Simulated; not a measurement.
```yaml
crystal:
  periodic: [false, false, false]
  atoms:
    - {symbol: B, position_ang: [-0.769144, 1.248277, -0.113000]}
    - {symbol: C, position_ang: [-0.368077, -0.033360, 0.662377]}
    - {symbol: B, position_ang: [1.018975, -0.434946, 0.058780]}
    - {symbol: S, position_ang: [1.267192, -1.728429, -1.135723]}
    - {symbol: H, position_ang: [-1.614677, 1.215907, -0.959773]}
    - {symbol: H, position_ang: [-0.201200, 2.281459, 0.094296]}
    - {symbol: H, position_ang: [-0.161504, 0.237809, 1.706035]}
    - {symbol: H, position_ang: [-1.104274, -0.835599, 0.596347]}
    - {symbol: H, position_ang: [2.019685, 0.153028, 0.342578]}
    - {symbol: H, position_ang: [-0.003776, -2.155345, -1.248919]}
basis:
  gaussian: {orbitals: STO-3G}
hamiltonian: {xc: {name: revPBE}, dispersion: d4}
scf: {lower_state_search: light}
kpoints: {mp_grid: {grid: [2, 2, 2]}}
output: {forces: true}
```

```sh
$ dft run in.yaml --threads 2 --pin off --events-out ev --progress --plain --max-ram 4352MiB
```

Shortened log:

```
Error: invalid value for `basis.gaussian`: such a run doesn't read kpoints; remove what it names
```

Question: What is wrong with this run?

Answer: The input holds a key that doesn't belong there. The input was rejected before any iteration.
